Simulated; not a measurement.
Results of a calculation; reference values are marked as such.
In, 49 electrons, occupied as [Kr] 4d9.75 5s2 5p1.25 (fractional occupations, a model configuration).

Code: a radial shooting solver on a logarithmic mesh with Libxc functionals. Model: Dirac Kohn-Sham, BLYP, spin-unpolarised, spherical densities, finite nucleus; open shells fill j = l - 1/2 first; Fermi nuclear charge, rms radius 4.6156 fm.

Energy parts (hartree):
| part | energy |
|---|---|
| total | -5883.54900 |
| kinetic | 6182.28083 |
| electron-nucleus | -14274.65359 |
| Hartree | 2369.27240 |
| exchange-correlation | -160.44864 |

Orbitals (lengths in bohr, moments of r in powers of bohr; r(90%) holds 90 % of the orbital's charge):
orbital  occ.  eigenvalue (hartree)   <1/r>  r(90%)      <r^4>      <r>  small-component weight
1s1/2       2             -1019.464   51.86  0.0534  3.717e-06  0.02971                3.23e-02
2s1/2       2             -152.6508   12.00   0.198  0.0006501   0.1281                6.82e-03
2p1/2       2             -142.3769   11.98   0.178  0.0004203   0.1084                6.84e-03
2p3/2       4             -134.6235   11.19   0.185  0.0004908   0.1137                6.54e-03
3s1/2       2             -29.00159   4.226   0.513    0.02955   0.3484                1.95e-03
3p1/2       2             -24.85455   4.135   0.511    0.02886   0.3395                1.90e-03
3p3/2       4             -23.45438   3.941   0.527    0.03261   0.3506                1.82e-03
3d3/2       4             -16.11404   3.785   0.509    0.02838   0.3223                1.70e-03
3d5/2       6             -15.82711   3.735   0.514    0.02950   0.3258                1.68e-03
4s1/2       2              -4.43869   1.647    1.23     0.9882   0.8468                5.18e-04
4p1/2       2              -3.08211   1.528    1.33      1.341   0.8995                4.58e-04
4p3/2       4              -2.83576   1.465    1.37      1.537   0.9298                4.34e-04
4d3/2       4              -0.73951   1.155    1.83      5.134    1.165                2.86e-04
4d5/2    5.75              -0.70739   1.138    1.86      5.473    1.181                2.79e-04
5s1/2       2              -0.31391  0.5025    3.85      95.43    2.570                6.06e-05
5p1/2    1.25              -0.10556  0.3662    5.53      410.7    3.527                3.11e-05
5p3/2       0              -0.09364  0.3469    5.83      508.4    3.713                2.79e-05

The highest occupied level is 5p1/2 at -2.872 eV. The density falls to 0.001 e/bohr^3 at r = 4.67 bohr. The electron density at the nucleus is 1.748e+05 e/bohr^3. Summed over all electrons, <r^2> = 59.71 bohr^2, which gives a Langevin (diamagnetic) susceptibility term of -47.3 x 10^-6 cm^3/mol.

Timing: the calculation behind this needed 0.14 s of wall time on one thread (processor not recorded).
